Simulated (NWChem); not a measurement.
```
             SMILES   formula       geometry optimised at
-  ----------------  --------  --------------------------
A   [Cl][Cu]<-[NH3]   CuNH3Cl         PBE-D3(BJ)/def2-SVP
B      [Br][Sr][Br]     SrBr2         PBE-D3(BJ)/def2-SVP
C     F/C=C/O[SiH3]  C2H5FOSi               PBE0/def2-SVP
D  [SiH3]O[SiH](N)N  Si2N2H8O  B3LYP/6-31G* (spherical d)
```

Task: Rank by dipole moment, lowest first, as NWChem gives it at PBE0/def2-TZVP; def2 core potentials past Kr. Flexible species stand in one conformer each, which need not be the lowest.

Result: D (1.28 D), C (1.64 D), B (3.95 D), A (9.12 D)
